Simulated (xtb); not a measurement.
Someone meant to run GFN2-xTB (xtb 6.7.1) on C₂H₅Se (SMILES [CH2][Se]C), doublet, geometry from GFN2-xTB, atoms displaced at random by about 0.06 Å a coordinate.

xtb was given this input:
```
$ xtb mol.xyz --gfn 2 --chrg 0 --uhf 1 --hess --json

# file mol.xyz
8

C      1.53725858     0.07826249    -0.52136595
Se    -0.06391864    -0.16832105     0.46776568
C     -1.32146735     0.60971870    -0.76269894
H      2.39387208    -0.10688611    -0.13439114
H      1.54343441     1.14478817    -1.26666223
H     -1.10287396     1.62900074    -0.90321731
H     -1.24961237     0.06924966    -1.78528924
H     -2.38220999     0.35190958    -0.56868318
```

The log (banner, timings and long lists left out):

```
   ID    Z sym.   atoms
    1    6 C      1, 3
    2   34 Se     2
    3    1 H      4-8

           -------------------------------------------------
          |                Calculation Setup                |
           -------------------------------------------------

           -------------------------------------------------
          |                 G F N 2 - x T B                 |
           -------------------------------------------------

          ...................................................
          :                      SETUP                      :
          :.................................................:
          :  # basis functions                  23          :
          :  # atomic orbitals                  22          :
          :  # shells                           12          :
          :  # electrons                        19          :
          :  max. iterations                   250          :
          :  Hamiltonian                  GFN2-xTB          :
          :  restarted?                      false          :
          :  GBSA solvation                  false          :
          :  PC potential                    false          :
          :  electronic temp.          300.0000000     K    :
          :  accuracy                    1.0000000          :
          :  -> integral cutoff          0.2500000E+02      :
          :  -> integral neglect         0.1000000E-07      :
          :  -> SCF convergence          0.1000000E-05 Eh   :
          :  -> wf. convergence          0.1000000E-03 e    :
          :  Broyden damping             0.4000000          :
          :  net charge                          0          :
          :  unpaired electrons                  1          :
          ...................................................

 iter      E             dE          RMSdq      gap      omega  full diag
   1     -9.9620484 -0.996205E+01  0.420E+00    3.52       0.0  T
   2     -9.9828193 -0.207709E-01  0.250E+00    3.53       1.0  T
   3     -9.9834296 -0.610375E-03  0.151E+00    3.26       1.0  T
   4     -9.9838353 -0.405626E-03  0.104E+00    3.49       1.0  T
   5     -9.9862882 -0.245294E-02  0.285E-01    3.35       1.0  T
   6     -9.9863092 -0.209986E-04  0.647E-02    3.35       1.0  T
   7     -9.9863097 -0.461619E-06  0.284E-02    3.35       1.2  T
   8     -9.9863101 -0.390444E-06  0.156E-02    3.35       2.3  T
   9     -9.9863102 -0.178366E-06  0.244E-03    3.35      14.5  T
[...]
         :: total energy              -9.877606566075 Eh    ::
[...]
       1    262.92    -0.48964 ( 99.87%)    -0.56457 (  0.13%)    -0.48974
   ------------------------------------------------------------------------

   temp. (K)  partition function   enthalpy   heat capacity  entropy
                                   cal/mol     cal/K/mol   cal/K/mol   J/K/mol
 298.15  VIB   2.05                  884.197      7.767      4.391
         ROT  0.416E+05              888.752      2.981     24.116
         INT  0.852E+05             1772.950     10.748     28.507
         TR   0.109E+28             1481.254      4.968     39.930
         TOT                        3254.2034    15.7158    68.4369   286.3400

       T/K    H(0)-H(T)+PV         H(T)/Eh          T*S/Eh         G(T)/Eh
   ------------------------------------------------------------------------
    298.15    0.518590E-02    0.605945E-01    0.325166E-01    0.280779E-01
   ------------------------------------------------------------------------

         :::::::::::::::::::::::::::::::::::::::::::::::::::::
         ::                  THERMODYNAMIC                  ::
         :::::::::::::::::::::::::::::::::::::::::::::::::::::
         :: total free energy          -9.849528678936 Eh   ::
         ::.................................................::
         :: total energy               -9.877606566893 Eh   ::
         :: zero point energy           0.055408561138 Eh   ::
         :: G(RRHO) w/o ZPVE           -0.027330673181 Eh   ::
         :: G(RRHO) contrib.            0.028077887957 Eh   ::
         :::::::::::::::::::::::::::::::::::::::::::::::::::::
imag cut-off (cm-1) :    5.00
 found            2  significant imaginary frequencies
 writing imag mode distorted coords to xtbhess.xyz
 for further optimization.

           -------------------------------------------------
          | TOTAL ENERGY               -9.877606566893 Eh   |
          | TOTAL ENTHALPY             -9.817012102463 Eh   |
          | TOTAL FREE ENERGY          -9.849528678936 Eh   |
          | GRADIENT NORM               0.222188374272 Eh/α |
          | HOMO-LUMO GAP               3.352105436138 eV   |
           -------------------------------------------------
########################################################################
[WARNING] Runtime exception occurred
-1- hessian_numhess: Hessian on incompletely optimized geometry!
########################################################################

normal termination of xtb
```

### Question
Why isn't this the intended calculation, and what should change?

### Answer
--hess was run on a geometry that wasn't optimised. The run ends without an error, but with the wrong result: -9.87761 Eh against -9.91737 Eh for the correct input (24.95 kcal/mol). Signs: gap 3.35 eV in place of 3.12 eV; gradient norm 0.222 Eh/bohr in place of 0.001 Eh/bohr. Mend: use --ohess.
```diff
-$ xtb mol.xyz --gfn 2 --chrg 0 --uhf 1 --hess --json
+$ xtb mol.xyz --gfn 2 --chrg 0 --uhf 1 --ohess --json
```
